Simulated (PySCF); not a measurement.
Cost against size for one kind of job: GIAO PBE0/pcSseg-1 NMR shielding, non-relativistic, gas phase (PySCF 2.14.0, density-fitted response routines); work: shieldings, charges and field gradients. Hardware: one thread, Arm Neoverse V1 (shared host). Other jobs ran on the host; a repeat could differ by tens of per cent or more.

```json
{"species (SMILES)": "BOBCl", "atoms": "7", "electrons": "38", "basis functions": "90", "SCF cycles": "12", "wall time": "4.2 s"}
{"species (SMILES)": "CBN[SiH2]N", "atoms": "14", "electrons": "48", "basis functions": "137", "SCF cycles": "12", "wall time": "?"}
{"species (SMILES)": "C=N[Si](N)(P)P", "atoms": "14", "electrons": "72", "basis functions": "163", "SCF cycles": "14", "wall time": "?"}
{"species (SMILES)": "BOB(OB)N(C)C", "atoms": "18", "electrons": "60", "basis functions": "186", "SCF cycles": "14", "wall time": "32 s"}
{"species (SMILES)": "C=CCCN[Si@@H](N)F", "atoms": "19", "electrons": "72", "basis functions": "198", "SCF cycles": "14", "wall time": "34 s"}
{"species (SMILES)": "CC#C[CH2][Al@H-]1[Cl+][Al@H-]([F])[Cl+]1", "atoms": "16", "electrons": "100", "basis functions": "216", "SCF cycles": "13", "wall time": "78 s"}
{"species (SMILES)": "FC(F)(F)C[SiH2]P([SiH3])[SiH3]", "atoms": "19", "electrons": "106", "basis functions": "231", "SCF cycles": "12", "wall time": "59 s"}
{"species (SMILES)": "CC(=S)C/C=C(\\Cl)[SiH2][SiH3]", "atoms": "20", "electrons": "102", "basis functions": "236", "SCF cycles": "14", "wall time": "74 s"}
{"species (SMILES)": "C=C[C@@H](C[SiH3])[Si@@H](C)[O][AlH2]", "atoms": "24", "electrons": "94", "basis functions": "249", "SCF cycles": "15", "wall time": "77 s"}
```

Task: Estimate the withheld figures.

Result: `CBN[SiH2]N`: 14 s; `C=N[Si](N)(P)P`: 24 s.

Task: With all rows, how does the wall time grow with the number of basis functions N?

Result: A straight line through log(time) against log(N) has slope 2.9 between N = 90 and 249, and the rows scatter about it by a factor of about 1.2 (standard error of the fit). This is a fit to these rows, whose iteration counts differ, not the method's formal scaling.
